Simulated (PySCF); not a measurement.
AsFGaH5, neutral, multiplicity 1. Atoms are numbered in the order given.

```xyz
8

Ga     0.3483     1.2652     0.0000
H      0.9620     1.5256     1.4279
H      0.9620     1.5256    -1.4279
F     -1.4578     1.1940     0.0000
As     0.0357    -1.4131     0.0000
H     -0.8695    -1.8743     1.1356
H     -0.8695    -1.8743    -1.1356
H      0.9574    -2.6367     0.0000
```
Charge 0, spin multiplicity 1.

Geometry optimised at PBE-D3(BJ)/def2-SVP. The structure was generated by enumeration; whether it is a known compound was not checked.

Calculation: PBE-D3(BJ)/def2-SVP run with PySCF 2.14.0.

Frequencies are harmonic and unscaled.

| mode | ν (cm⁻¹) | IR (km/mol) | moving atoms (share of kinetic energy) |
|---|---|---|---|
| 1 | 76 | 10.6 | F 72 %, As 14 %, H 11 % |
| 2 | 110 | 0.3 | H 93 % |
| 3 | 131 | 17.4 | Ga 52 %, As 41 % |
| 4 | 211 | 0.0 | H 98 % |
| 5 | 296 | 0.1 | H 85 % |
| 6 | 407 | 2.0 | H 95 % |
| 7 | 505 | 48.7 | H 89 % |
| 8 | 612 | 160.9 | F 44 %, H 40 %, Ga 15 % |
| 9 | 630 | 171.3 | H 58 %, F 33 %, Ga 9 % |
| 10 | 710 | 85.3 | H 96 % |
| 11 | 884 | 58.0 | H 96 % |
| 12 | 975 | 8.1 | H 99 % |
| 13 | 976 | 7.8 | H 99 % |
| 14 | 1918 | 57.7 | H 100 % |
| 15 | 1926 | 219.7 | H 98 % |
| 16 | 2168 | 104.1 | H 99 % |
| 17 | 2214 | 35.3 | H 99 % |
| 18 | 2228 | 35.7 | H 99 % |
